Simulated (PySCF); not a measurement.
Cf(81+): ionisation energy

Cf(81+) [Ne] 3s2 3p5 (2P) → Cf(82+) [Ne] 3s2 3p4 (3P), as a difference of total energies. Calculation: PySCF 2.14, in an even-tempered Gaussian basis (16 s from 30 bohr⁻², ratio 2.5; 10 p from 38 bohr⁻², ratio 2.5; 4 d from 150 bohr⁻², ratio 2.7; 4 f from 230 bohr⁻², ratio 2.7); no relativity, point nucleus. Correlated levels: outer shells: 1s2 frozen; virtual orbitals above 40 to 60 times the deepest correlated orbital energy dropped. The calculations carry no spin-orbit coupling.

```
                method  ionisation energy (eV)
                   UHF                 11115.9
    MP2 (outer shells)                 11116.8
SCS-MP2 (outer shells)                 11116.7
   CCSD (outer shells)                 11116.7
CCSD(T) (outer shells)                 11116.7
```

Spin-orbit coupling is strong in these open shells (close to jj coupling). The scalar numbers leave it out and a first-order estimate fails, so it can dominate the gap to the real levels.

All relativistic terms are absent from these numbers, so their closeness to the reference says little about the methods.

For comparison: 11470 ± 160 eV (theoretical estimate listed by NIST; NIST Atomic Spectra Database, ionization energies).
